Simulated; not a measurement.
Isoelectronic series with 56 electrons, all held in the configuration [Xe] 6s2, which need not be the ground one along the series. Calculated with a radial shooting solver on a logarithmic mesh with Libxc functionals: Dirac Kohn-Sham, PBEsol, spin-unpolarised, spherical densities, point nucleus. Total energies (hartree) and mean radii <r> (bohr):

ion,E (hartree),6s1/2,5p3/2,5p1/2
Ba,-8136.1205,4.767,1.948,1.862
Gd8+,-11251.9468,2.140,1.245,1.196
Hf16+,-14966.6842,1.514,0.9450,0.9022
Hg24+,-19325.3420,1.185,0.7674,0.7262
Ra32+,-24391.3885,0.9736,0.6475,0.6057
Cm40+,-30255.5637,0.8235,0.5602,0.5165
Rf48+,-37054.0887,0.7094,0.4934,0.4466
Cn56+,-45008.6310,0.6182,0.4405,0.3894

Run times: 8 timed runs behind this took 0.13 to 0.15 s of wall time each (median 0.14 s), on one thread (processor not recorded).
